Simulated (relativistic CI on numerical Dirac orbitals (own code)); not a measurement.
# Sensitivity of the levels of Md XLVII to α and to the nuclear radius

Method of calculation: Dirac-Coulomb-Breit CI, separate exchange-only KLI orbitals for each configuration, derivatives by finite differences, unscaled Slater integrals, QED left out (own radial code, finite nucleus).

CI space (outside the closed core [Ar] 3d10 4p6 4d10): 4s2.4f9, 4s.4f10, 4f11, 4f10.5s, 4f9.5s2. Levels of other configurations are missing.

With x = (α/α₀)² − 1 an excitation energy changes as ω = ω₀ + qx; K = 2q/ω₀ is the relative enhancement. Terms are leading LS components, so labels can repeat. The field-shift factor is F = δν/δ⟨r²⟩ for the transition from the lowest level.

Lowest level 4s2.4f9 4I°_15/2.

```
           Level  ω₀ (cm⁻¹)  q (cm⁻¹)        K  F (GHz/fm²)
 4s2.4f9 4F°_9/2      38094     934.8   0.0491         1.35
4s2.4f9 4G°_11/2      50919      7869    0.309         2.92
 4s2.4f9 2P°_3/2      68681     142.1  0.00414         2.27
 4s2.4f9 2D°_5/2     114793     13600    0.237         6.02
 4s2.4f9 2F°_7/2     129918     35530    0.547         9.78
4s2.4f9 6H°_13/2     153117    168400      2.2         30.7
4s2.4f9 6H°_15/2     165848    151600     1.83         28.8
4s2.4f9 6F°_11/2     179101    171500     1.92         32.1
 4s2.4f9 4F°_7/2     186413    167100     1.79         31.6
 4s2.4f9 6F°_9/2     188672    171800     1.82         32.4
4s2.4f9 4K°_17/2     197504    151600     1.53         30.3
4s2.4f9 4M°_21/2     202243    149900     1.48         30.5
4s2.4f9 4L°_19/2     205333    150600     1.47         30.6
```

At this charge energies of transitions that change n are usually good to better than 1 %, and those within a shell (Δn = 0) to a few per cent.
